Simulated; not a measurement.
Coulomb parameter of the 5f shell of neutral californium in the model configuration [Rn] 5f8 7s2 7p2, as a second difference U = [E(n + 0.5) + E(n - 0.5) - 2 E(n)] / (0.5)^2 with all orbitals relaxed. "Bare": the charge of the atom changes with n. "Screened": the 7p shell takes up the change at fixed total charge, which measures U(5f,5f) + U(7p,7p) - 2 U(5f,7p). All-electron calculation, Dirac Kohn-Sham, PBE, spin-unpolarised, spherical densities, point nucleus; open shells are shared between the two j in proportion to 2j + 1. Program: a radial shooting solver on a logarithmic mesh with Libxc functionals.

| case | configuration | E - E(n) (eV) |
|---|---|---|
| start | [Rn] 5f8 7s2 7p2 | 0.000 |
| bare +0.5 | [Rn] 5f8.5 7s2 7p2 | -7.437 |
| bare -0.5 | [Rn] 5f7.5 7s2 7p2 | 10.526 |
| screened +0.5 | [Rn] 5f8.5 7s2 7p1.5 | -6.664 |
| screened -0.5 | [Rn] 5f7.5 7s2 7p2.5 | 8.277 |

U(bare) = 12.355 eV, U(screened by 7p) = 6.454 eV, against the Slater integral F0(5f,5f) = 22.300 eV with frozen orbitals. The step up makes a negative ion, whose loosely bound charge lowers the bare value.

Time and hardware: 5 timed runs behind this needed 0.3 to 0.31 s of wall time each (median 0.31 s), on one thread (processor not recorded).
